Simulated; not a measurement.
Charge is removed step by step from the 5d5/2 level of neutral roentgenium, starting from [Xe] 4f14 5d(3/2: 4, 5/2: 6) 5f14 6s2 6p6 6d10 7s1. All-electron calculation, Dirac Kohn-Sham, PBEsol, spin-unpolarised, spherical densities, point nucleus. Program: a radial shooting solver on a logarithmic mesh with Libxc functionals. At the starting occupation the eigenvalue is -242.80 eV. Estimate the energy to remove one whole electron from this level, the eigenvalue at the end, and how far E(n) bends from a straight line.

Answer. Delta-SCF 252.31 eV; final eigenvalue -262.20 eV; the deviation from the straight line is -2.428 eV at 0.5 electron removed, the largest on the grid computed. Slater's transition state (half an electron removed) gives 252.21 eV. Integrating minus the eigenvalue over the occupation (Janak's theorem) gives 252.31 eV. The mean slope of the eigenvalue, de/dn, is 19.4 eV per electron.

Time and hardware: 5 timed runs behind this needed 0.3 to 0.31 s of wall time each (median 0.3 s), on one thread (processor not recorded).
